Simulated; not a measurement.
All-electron atom: Mt in [Rn] 5f14 6d6 7s2 7p1 (a chosen configuration; the ground configuration is not known).

Method: Dirac Kohn-Sham, PBE, spin-unpolarised, spherical densities, point nucleus; open shells are shared between the two j in proportion to 2j + 1; computed with a radial shooting solver on a logarithmic mesh with Libxc functionals.

Energy parts (hartree):
total: -44067.5480
kinetic: 62243.6948
electron-nucleus: -121470.7339
Hartree: 15826.5433
exchange-correlation: -667.0522

Orbitals (lengths in bohr, moments of r in powers of bohr; <r^-3> diverges for s and p1/2; r(max) is where P^2 peaks):
orbital      occ.  eigenvalue (hartree)    r(max)       <r^4>  <r^-3>
1s1/2           2             -6575.920  0.005604   7.271e-08       -
2s1/2           2             -1318.544   0.03629   8.913e-06       -
2p1/2           2             -1275.972   0.02420   4.789e-06       -
2p3/2           4             -932.8279   0.03572  0.00001329   66660
3s1/2           2             -350.1924    0.1042   0.0003210       -
3p1/2           2             -331.3229   0.09537   0.0002637       -
3p3/2           4             -248.8312    0.1178   0.0005506   17880
3d3/2           4             -221.9819   0.08924   0.0003333    3232
3d5/2           6             -207.4816   0.09477   0.0004028    2203
4s1/2           2             -98.32719    0.2310    0.006083       -
4p1/2           2             -89.52423    0.2260    0.005960       -
4p3/2           4             -66.28777    0.2673     0.01126    5169
4d3/2           4             -53.34404    0.2534     0.01079   909.3
4d5/2           6             -49.50465    0.2641     0.01260   598.2
4f5/2           6             -32.48726    0.2169     0.01060   161.1
4f7/2           8             -31.37123    0.2214     0.01140   146.7
5s1/2           2             -24.71908    0.4625     0.09080       -
5p1/2           2             -20.92688    0.4690      0.1014       -
5p3/2           4             -14.43893    0.5477      0.1921    1434
5d3/2           4              -9.12941    0.5691      0.2640   225.0
5d5/2           6              -8.20251    0.5918      0.3127   144.7
6s1/2           2              -4.26023    0.9313       1.740       -
6p1/2           2              -2.97784    0.9873       2.461       -
5f5/2           6              -2.04676    0.6494      0.8277   27.09
5f7/2           8              -1.86628    0.6627      0.9235   24.13
6p3/2           4              -1.73521     1.188       5.698   254.5
7s1/2           2              -0.37992     2.221       88.16       -
6d3/2         2.4              -0.37632     1.471       26.62   22.40
6d5/2         3.6              -0.28887     1.564       38.38   13.11
7p1/2    0.333333              -0.14873     2.692       293.3       -
7p3/2    0.666667              -0.06513     3.640        1273   13.95

The highest occupied level is 7p3/2 at -1.772 eV. The density falls to 0.001 e/bohr^3 at r = 4.80 bohr.

The run behind this took 0.27 s on one thread (processor not recorded).
